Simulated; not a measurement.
All-electron atom: Po IV in [Xe] 4f14 5d10 6p1 7s2 (not the ground configuration). Calculated with a radial shooting solver on a logarithmic mesh with Libxc functionals: scalar-relativistic Kohn-Sham, r2SCAN, spin-polarised, spherical densities, finite nucleus; open shells are filled with parallel spins first (spin-orbit coupling, left out, can overturn this in heavy ions); meta-GGA in the generalised Kohn-Sham scheme; Fermi nuclear charge, rms radius 5.5628 fm.

X-ray form factor f0, the Fourier transform of the density (f0(0) = 81):

sin(theta)/lambda (1/angstrom)  f0 (electrons)
0.05                                    79.844
0.1                                     77.081
0.15                                    73.850
0.2                                     70.566
0.25                                    67.131
0.3                                     63.527
0.4                                     56.444
0.5                                     50.296
0.6                                     45.210
0.8                                     37.362
1                                       31.319
1.25                                    25.280
1.5                                     20.772
2                                       15.623

The calculation behind this took 0.41 s of wall time on one thread (processor not recorded).
